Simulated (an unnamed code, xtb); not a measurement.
One start relaxed at several levels (xtb for GFN2-xTB, else the unnamed code in def2-TZVP with def2 ECPs; no orbitals frozen; the unnamed code runs restricted): SrH2, start shape: bent 90.

```xyz
3

Sr    -0.3333    -0.7064    -0.7436
H      0.0813     1.5432    -0.7205
H      0.2520    -0.8368     1.4640
```
Charge 0, spin multiplicity 1.

Bonds are judged by distance (1.2 times the sum of covalent radii, 1.32 for bridging hydrogen, 1.5 where pieces are held stiffly; atoms across a flat four-ring of two O, N, S or halogen bridges, and doubly bridged s-block atoms, are not joined).

```tsv
level	first stationary point	lowering from it (kcal/mol)	final structure	point group	Sr–H bonds (Å)	lowest mode (cm⁻¹)	rough cost (core-s, shared machine)
GFN2-xTB	minimum	0.0	same bonds, bent, 113°	C2v	1.931	493	-
HF	minimum	0.0	same bonds, bent, 143°	C2v	2.239	198	10
MP2	minimum	0.0	same bonds, bent, 140°	C2v	2.200	231	10
CCSD(T)	minimum	0.0	(withheld)	C2v	(withheld)	(withheld)	40
```

Question: Estimate the withheld CCSD(T) entries.

Answer: 
- CCSD(T), final structure: same bonds, bent, 139°
- CCSD(T), Sr–H bonds (Å): 2.212
- CCSD(T), lowest mode (cm⁻¹): 225

CCSD(T): Frozen orbitals beyond the core potentials: 0.
